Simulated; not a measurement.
Nudged elastic band run: C₂H₈BFO

Input file:

```yaml
crystal:
  periodic: [false, false, false]
  atoms:
    - { symbol: B, position_ang: [-0.070001, 0.22302, 0.243779] }
    - { symbol: C, position_ang: [-0.079865, 0.370044, 1.819633] }
    - { symbol: H, position_ang: [-0.958581, -0.069034, 2.281668] }
    - { symbol: H, position_ang: [0.80845, -0.062023, 2.271522] }
    - { symbol: H, position_ang: [-0.080684, 1.429547, 2.079328] }
    - { symbol: F, position_ang: [1.11321, 0.282313, -0.364799] }
    - { symbol: C, position_ang: [-1.360862, 0.25808, -0.670738] }
    - { symbol: H, position_ang: [-2.222397, -0.208079, -0.202291] }
    - { symbol: H, position_ang: [-1.632096, 1.296203, -0.866911] }
    - { symbol: H, position_ang: [-1.187909, -0.210524, -1.635145] }
    - { symbol: O, position_ang: [-0.06925, -2.40568, 0.357012] }
    - { symbol: H, position_ang: [-0.73552, -2.922832, -0.075442] }
    - { symbol: H, position_ang: [0.122605, -2.847433, 1.173386] }
basis:
  gaussian: { orbitals: "6-31G*" }
hamiltonian:
  xc: hf
neb:
  order_check: false
  images: 5
  f_tol: 0.05
  max_iterations: 60
  final_atoms:
    - { symbol: B, position_ang: [-0.15152742, -0.73691628, -0.9714462] }
    - { symbol: C, position_ang: [0.15911014, -0.01829643, 2.91031316] }
    - { symbol: H, position_ang: [-0.88767957, 0.22311114, 3.05879705] }
    - { symbol: H, position_ang: [0.63488986, -0.15961569, 3.87410619] }
    - { symbol: H, position_ang: [0.64728191, 0.79425827, 2.38330983] }
    - { symbol: F, position_ang: [0.95892315, -0.05342202, -1.199689] }
    - { symbol: C, position_ang: [-1.54426811, -0.0279689, -1.20911344] }
    - { symbol: H, position_ang: [-2.40427276, -0.65494279, -0.99164728] }
    - { symbol: H, position_ang: [-1.61801436, 0.86703262, -0.5951111] }
    - { symbol: H, position_ang: [-1.62384556, 0.30247603, -2.24278718] }
    - { symbol: O, position_ang: [0.01808117, -2.00323696, -0.54465533] }
    - { symbol: H, position_ang: [-0.7891051, -2.47009798, -0.38927413] }
    - { symbol: H, position_ang: [0.24752664, -0.928779, 2.32819944] }
  initial_path:
    images:
      - { positions_ang: [[-0.070001, 0.22302, 0.243779], [-0.079865, 0.370044, 1.819633], [-0.958581, -0.069034, 2.281668], [0.80845, -0.062023, 2.271522], [-0.080684, 1.429547, 2.079328], [1.11321, 0.282313, -0.364799], [-1.360862, 0.25808, -0.670738], [-2.222397, -0.208079, -0.202291], [-1.632096, 1.296203, -0.866911], [-1.187909, -0.210524, -1.635145], [-0.06925, -2.40568, 0.357012], [-0.73552, -2.922832, -0.075442], [0.122605, -2.847433, 1.173386]] }
      - { positions_ang: [[-0.04299463, 0.14002949, 0.15988222], [-0.04934415, 0.25225791, 1.86029611], [-0.97130028, -0.13059174, 2.29393735], [0.79142698, -0.27775677, 2.29029036], [0.03782329, 1.29879534, 2.14948469], [1.12659209, 0.16312615, -0.4656624], [-1.36531331, 0.17165918, -0.71654588], [-2.13574989, -0.44169573, -0.32114364], [-1.73846317, 1.1651366, -0.75202817], [-1.18241942, -0.13381929, -1.72317914], [-0.13174436, -2.14186985, 0.42675727], [-0.71603387, -2.67205469, -0.10513397], [0.02462071, -2.25961459, 1.31404721]] }
      - { positions_ang: [[-0.01598826, 0.05703898, 0.07598543], [-0.01882329, 0.13447183, 1.90095922], [-0.98401956, -0.19214948, 2.3062067], [0.77440396, -0.49349054, 2.30905873], [0.15633058, 1.16804368, 2.21964139], [1.13997418, 0.0439393, -0.56652581], [-1.36976461, 0.08523835, -0.76235376], [-2.04910278, -0.67531246, -0.43999629], [-1.84483034, 1.0340702, -0.63714534], [-1.17692984, -0.05711459, -1.81121327], [-0.19423873, -1.8780597, 0.49650254], [-0.69654773, -2.42127739, -0.13482595], [-0.07336358, -1.67179618, 1.45470841]] }
      - { positions_ang: [[0.01101812, -0.02595153, -0.00791135], [0.01169756, 0.01668574, 1.94162234], [-0.99673884, -0.25370722, 2.31847604], [0.75738093, -0.70922432, 2.32782709], [0.27483788, 1.03729202, 2.28979808], [1.15335627, -0.07524755, -0.66738921], [-1.37421592, -0.00118247, -0.80816164], [-1.96245567, -0.90892919, -0.55884893], [-1.95119751, 0.9030038, -0.52226251], [-1.17144026, 0.01959012, -1.89924741], [-0.25673309, -1.61424955, 0.56624781], [-0.6770616, -2.17050008, -0.16451792], [-0.17134787, -1.08397777, 1.59536962]] }
      - { positions_ang: [[-0.04316373, -0.26293978, -0.32908963], [0.06083509, 0.00502502, 2.26451928], [-0.96038575, -0.09476777, 2.56524971], [0.71655058, -0.52602144, 2.84325345], [0.39898589, 0.95628077, 2.32096866], [1.08854523, -0.06797237, -0.84482248], [-1.43089998, -0.01011128, -0.94181224], [-2.10972803, -0.82426706, -0.70311505], [-1.84013646, 0.89101341, -0.54654537], [-1.32224203, 0.11388542, -2.01376067], [-0.16512834, -1.74391202, 0.19594676], [-0.71440943, -2.27036605, -0.23943666], [-0.03172303, -1.03224485, 1.83964623]] }
      - { positions_ang: [[-0.09734558, -0.49992803, -0.65026792], [0.10997262, -0.0066357, 2.58741622], [-0.92403266, 0.06417168, 2.81202338], [0.67572022, -0.34281856, 3.35867982], [0.5231339, 0.87526952, 2.35213925], [1.02373419, -0.0606972, -1.02225574], [-1.48758405, -0.01904009, -1.07546284], [-2.2570004, -0.73960492, -0.84738117], [-1.72907541, 0.87902302, -0.57082824], [-1.47304379, 0.20818073, -2.12827392], [-0.07352359, -1.87357449, -0.17435428], [-0.75175727, -2.37023202, -0.31435539], [0.1079018, -0.98051193, 2.08392284]] }
      - { positions_ang: [[-0.15152742, -0.73691628, -0.9714462], [0.15911014, -0.01829643, 2.91031316], [-0.88767957, 0.22311114, 3.05879705], [0.63488986, -0.15961569, 3.87410619], [0.64728191, 0.79425827, 2.38330983], [0.95892315, -0.05342202, -1.199689], [-1.54426811, -0.0279689, -1.20911344], [-2.40427276, -0.65494279, -0.99164728], [-1.61801436, 0.86703262, -0.5951111], [-1.62384556, 0.30247603, -2.24278718], [0.01808117, -2.00323696, -0.54465533], [-0.7891051, -2.47009798, -0.38927413], [0.24752664, -0.928779, 2.32819944]] }
```

Run as:

```bash
$ dft run input.yaml --threads 1 --pin off --max-ram 2048MiB --backend cpu --events-out ev --progress --plain --runs-dir out
```

Output, in part (warnings, iteration lines, the closing report on the highest movable image, with atoms numbered from 0):

```
NEB end point (image 0): max|allowed force component| = 1.189e-2 eV/Å (the criterion of neb.relax_end_points is 1.000e-2)
NEB end point (image 6): max|allowed force component| = 2.777e-2 eV/Å (the criterion of neb.relax_end_points is 1.000e-2)
NEB iter   1: max|band force component| = 7.550e0 eV/Å  barrier→ = 5.5965 eV  barrier← = 7.2389 eV  Δτ_max = 0.1985 Å  (223 SCF iters)
NEB iter   2: max|band force component| = 3.448e0 eV/Å  barrier→ = 3.6477 eV  barrier← = 5.2902 eV  Δτ_max = 0.2000 Å  (156 SCF iters)
NEB iter   3: max|band force component| = 2.158e0 eV/Å  barrier→ = 3.0352 eV  barrier← = 4.6776 eV  Δτ_max = 0.2000 Å  (151 SCF iters)
NEB iter   4: max|band force component| = 2.283e0 eV/Å  barrier→ = 2.4586 eV  barrier← = 4.1010 eV  Δτ_max = 0.1029 Å  (151 SCF iters)
NEB iter   5: max|band force component| = 2.846e0 eV/Å  barrier→ = 2.0164 eV  barrier← = 3.6589 eV  Δτ_max = 0.0499 Å  (153 SCF iters)
NEB iter   6: max|band force component| = 1.994e0 eV/Å  barrier→ = 1.7342 eV  barrier← = 3.3766 eV  Δτ_max = 0.1008 Å  (149 SCF iters)
NEB iter   7: max|band force component| = 1.159e0 eV/Å  barrier→ = 1.2014 eV  barrier← = 2.8439 eV  Δτ_max = 0.1006 Å  (151 SCF iters)
NEB iter   8: max|band force component| = 1.055e0 eV/Å  barrier→ = 0.7674 eV  barrier← = 2.4098 eV  Δτ_max = 0.1002 Å  (152 SCF iters)
NEB iter   9: max|band force component| = 8.042e-1 eV/Å  barrier→ = 0.8462 eV  barrier← = 2.4886 eV  Δτ_max = 0.1001 Å  (149 SCF iters)
NEB iter  10: max|band force component| = 1.304e0 eV/Å  barrier→ = 0.7290 eV  barrier← = 2.3714 eV  CI = image 2  Δτ_max = 0.1969 Å  (150 SCF iters)
NEB iter  11: max|band force component| = 2.039e0 eV/Å  barrier→ = 1.1983 eV  barrier← = 2.8407 eV  CI = image 2  Δτ_max = 0.2000 Å  (151 SCF iters)
NEB iter  12: max|band force component| = 2.044e0 eV/Å  barrier→ = 1.7041 eV  barrier← = 3.3466 eV  CI = image 2  Δτ_max = 0.1171 Å  (149 SCF iters)
NEB iter  13: max|band force component| = 2.029e0 eV/Å  barrier→ = 2.1765 eV  barrier← = 3.8189 eV  CI = image 2  Δτ_max = 0.2000 Å  (153 SCF iters)
NEB iter  14: max|band force component| = 1.295e0 eV/Å  barrier→ = 2.1867 eV  barrier← = 3.8291 eV  CI = image 2  Δτ_max = 0.0738 Å  (149 SCF iters)
NEB iter  15: max|band force component| = 9.045e-1 eV/Å  barrier→ = 2.1212 eV  barrier← = 3.7636 eV  CI = image 2  Δτ_max = 0.0922 Å  (154 SCF iters)
NEB iter  16: max|band force component| = 3.257e-1 eV/Å  barrier→ = 2.0839 eV  barrier← = 3.7263 eV  CI = image 2  Δτ_max = 0.1176 Å  (155 SCF iters)
NEB iter  17: max|band force component| = 1.666e-1 eV/Å  barrier→ = 2.0755 eV  barrier← = 3.7179 eV  CI = image 2  Δτ_max = 0.0461 Å  (152 SCF iters)
NEB iter  18: max|band force component| = 1.298e-1 eV/Å  barrier→ = 2.0713 eV  barrier← = 3.7138 eV  CI = image 2  Δτ_max = 0.1013 Å  (154 SCF iters)
NEB iter  19: max|band force component| = 1.226e-1 eV/Å  barrier→ = 2.0673 eV  barrier← = 3.7097 eV  CI = image 2  Δτ_max = 0.1073 Å  (150 SCF iters)
NEB iter  20: max|band force component| = 6.513e-1 eV/Å  barrier→ = 2.0667 eV  barrier← = 3.7091 eV  CI = image 2  Δτ_max = 0.0474 Å  (148 SCF iters)
NEB iter  21: max|band force component| = 1.282e-1 eV/Å  barrier→ = 2.0663 eV  barrier← = 3.7088 eV  CI = image 2  Δτ_max = 0.0163 Å  (155 SCF iters)
NEB iter  22: max|band force component| = 7.489e-2 eV/Å  barrier→ = 2.0662 eV  barrier← = 3.7086 eV  CI = image 2  Δτ_max = 0.0156 Å  (121 SCF iters)
NEB iter  23: max|band force component| = 1.740e-2 eV/Å  barrier→ = 2.0661 eV  barrier← = 3.7085 eV  CI = image 2  Δτ_max = 0.0000 Å  (284 SCF iters)
Total energy: -7602.02062758 eV, -279.3691052290 hartree
Atom 0 at    -0.017959    -0.382591     0.077431 Å, force     0.005504     0.005990     0.002530 eV/Å
Atom 1 at    -0.138753    -0.070931     1.886635 Å, force     0.008065    -0.000506    -0.008319 eV/Å
Atom 2 at    -1.116143    -0.171876     2.347774 Å, force    -0.000771    -0.001992     0.000485 eV/Å
Atom 3 at     0.626438    -0.377417     2.598681 Å, force     0.000748     0.002395    -0.000777 eV/Å
Atom 4 at     0.036523     0.984948     1.717406 Å, force    -0.002185     0.000718     0.002174 eV/Å
Atom 5 at     1.156958     0.132838    -0.334988 Å, force    -0.002676    -0.003484     0.003420 eV/Å
Atom 6 at    -1.349673     0.076108    -0.659932 Å, force     0.001040     0.000699    -0.004906 eV/Å
Atom 7 at    -2.254476    -0.355990    -0.237705 Å, force    -0.000188    -0.001414     0.001237 eV/Å
Atom 8 at    -1.463935     1.156041    -0.631155 Å, force    -0.002282     0.000224     0.000806 eV/Å
Atom 9 at    -1.306121    -0.209654    -1.710084 Å, force    -0.000661     0.001057     0.001024 eV/Å
Atom 10 at     0.133765    -1.934899     0.208251 Å, force     0.000712    -0.004697    -0.003433 eV/Å
Atom 11 at    -0.645228    -2.403263    -0.069495 Å, force     0.000405    -0.000768    -0.001090 eV/Å
Atom 12 at    -0.014296    -1.309710     1.218182 Å, force    -0.007710     0.001779     0.006848 eV/Å
Dipole moment:    -0.521369    -0.273554     0.232989 e Å
```

The forces met the threshold. Neighbouring images differ by up to 3.0 eV, so the band resolves the path poorly. A vibrational analysis at the climbing image gives one clearly imaginary mode, 1966i cm⁻¹: a first-order saddle point. The orbitals stay closed-shell, which can raise the energy where a bond breaks towards radicals; this wasn't checked here.

Final band (atoms are numbered from 1 in the order of the input):

| image | path coordinate (Å) | energy (kcal/mol) | B1–C2 (Å) | O11–H13 (Å) | B1–O11 (Å) |
| --- | --- | --- | --- | --- | --- |
| 0 | 0.00 | 0.0 | 1.58 | 0.95 | 2.63 |
| 1 | 1.08 | 4.1 | 1.60 | 0.95 | 2.06 |
| 2 | 2.16 | 47.6 | 1.84 | 1.20 | 1.57 |
| 3 | 3.11 | -21.1 | 2.57 | 1.95 | 1.36 |
| 4 | 4.05 | -35.8 | 3.16 | 2.52 | 1.35 |
| 5 | 5.00 | -37.7 | 3.65 | 2.99 | 1.35 |
| 6 | 5.95 | -37.9 | 3.96 | 3.08 | 1.35 |

The run took 3.1 min on 1 thread of Arm Neoverse V2 (shared host), peak memory 0.17 GiB.
